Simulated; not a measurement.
# Relaxing a trial structure of CH2BOZn

The starting geometry of this gas-phase doublet was optimised with GFN2-xTB.

```yaml
atoms:
  - { symbol: C, position_ang: [-2.4094, 0.0998, -2.4418] }
  - { symbol: B, position_ang: [-1.4169, -0.4344, -1.5391] }
  - { symbol: O, position_ang: [-0.5684, -0.8835, -0.7743] }
  - { symbol: Zn, position_ang: [-0.3053, -2.1976, 0.8594] }
  - { symbol: H, position_ang: [-2.9248, 1.0251, -2.2597] }
  - { symbol: H, position_ang: [-2.6141, -0.3319, -3.4044] }
```

Problem. Predict what it relaxes into with PBE0-D3(BJ)/def2-SVP.

Solution. It loosens into CH2BO + Zn, which stay close as a complex. Contacts that open: O3–Zn4 (2.11 → 2.67 Å).

The energy falls by 0.05 eV over 16 steps:

```csv
step,E − E(last) (eV)
1,0.049
3,0.045
4,0.015
6,0.008
8,0.007
9,0.006
11,0.003
13,0.000
14,0.000
16,0.000
```

Final geometry (Å):

```xyz
6

C    -2.4298    0.1384   -2.4930
B    -1.3133   -0.3386   -1.6231
O    -0.4071   -0.7287   -0.9137
Zn   -0.3829   -2.4453    1.1311
H    -3.0133    1.0271   -2.2400
H    -2.6924   -0.3754   -3.4211
```

The end wasn't checked by frequencies. Open shells are spin-unrestricted. Run with an electronic-structure code, 56 s on 2 threads of Arm Neoverse V2, on a shared host.
